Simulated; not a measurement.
Values are calculated unless marked as measured or tabulated.
Es, 99 electrons, occupied as [Rn] 5f11 7s2 (the NIST ground configuration).

Code: a radial shooting solver on a logarithmic mesh with Libxc functionals. Model: scalar-relativistic Kohn-Sham, BLYP, spin-polarised, spherical densities, finite nucleus; open shells are filled with parallel spins first (spin-orbit coupling, left out, can overturn this in heavy ions); Fermi nuclear charge, rms radius 5.85 fm (estimated from 0.836 A^(1/3) + 0.57 fm).

Energy parts (hartree):
total: -33795.9315
kinetic: 41069.5794
electron-nucleus: -86775.2851
Hartree: 12451.1892
exchange-correlation: -541.4150

Orbitals (lengths in bohr, moments of r in powers of bohr):
| orbital | occ. | eigenvalue (hartree) | <r^4> | <r> |
|---|---|---|---|---|
| 1s up | 1 | -5108.075 | 1.312e-07 | 0.01220 |
| 1s down | 1 | -5108.075 | 1.312e-07 | 0.01220 |
| 2s up | 1 | -983.0465 | 0.00001728 | 0.05115 |
| 2s down | 1 | -983.0460 | 0.00001728 | 0.05115 |
| 2p up | 3 | -793.9779 | 0.00001706 | 0.04872 |
| 2p down | 3 | -793.9773 | 0.00001706 | 0.04872 |
| 3s up | 1 | -253.8876 | 0.0006077 | 0.1322 |
| 3s down | 1 | -253.8728 | 0.0006076 | 0.1322 |
| 3p up | 3 | -202.2749 | 0.0007701 | 0.1382 |
| 3p down | 3 | -202.2592 | 0.0007701 | 0.1382 |
| 3d up | 5 | -162.3957 | 0.0006014 | 0.1262 |
| 3d down | 5 | -162.3832 | 0.0006013 | 0.1262 |
| 4s up | 1 | -67.31877 | 0.01183 | 0.2841 |
| 4s down | 1 | -67.30925 | 0.01183 | 0.2841 |
| 4p up | 3 | -50.50759 | 0.01710 | 0.3093 |
| 4p down | 3 | -50.49971 | 0.01710 | 0.3093 |
| 4d up | 5 | -35.32186 | 0.02104 | 0.3197 |
| 4d down | 5 | -35.31303 | 0.02103 | 0.3197 |
| 4f up | 7 | -19.86630 | 0.02165 | 0.3101 |
| 4f down | 7 | -19.85217 | 0.02162 | 0.3100 |
| 5s up | 1 | -15.38993 | 0.1946 | 0.5781 |
| 5s down | 1 | -15.34517 | 0.1939 | 0.5775 |
| 5p up | 3 | -10.01890 | 0.3298 | 0.6551 |
| 5p down | 3 | -9.96191 | 0.3286 | 0.6544 |
| 5d up | 5 | -4.85292 | 0.6405 | 0.7581 |
| 5d down | 5 | -4.78718 | 0.6398 | 0.7574 |
| 5f up | 7 | -0.18621 | 7.151 | 1.152 |
| 5f down | 4 | -0.12550 | 9.208 | 1.181 |
| 6s up | 1 | -2.14675 | 4.792 | 1.275 |
| 6s down | 1 | -2.09088 | 4.899 | 1.281 |
| 6p up | 3 | -0.91231 | 13.99 | 1.630 |
| 6p down | 3 | -0.87415 | 14.69 | 1.646 |
| 7s up | 1 | -0.14618 | 475.8 | 3.866 |
| 7s down | 1 | -0.14195 | 502.7 | 3.918 |

The highest occupied level is 5f down at -3.415 eV. Summed over all electrons, <r^2> = 89.46 bohr^2, which gives a Langevin (diamagnetic) susceptibility term of -70.9 x 10^-6 cm^3/mol. The spin density at the nucleus is -0.79 e/bohr^3 (1s 0.03, 2s -1.92, 3s -13.72, 4s 12.98, 5s -46.67, 6s 39.53, 7s 8.99). The electron density at the nucleus is 1.256e+07 e/bohr^3 (large components only). Spin moment in Bohr magnetons: 3.

Timing: the run behind this took 0.49 s (wall time) on one thread of Arm Neoverse N1. The host was shared with other jobs.
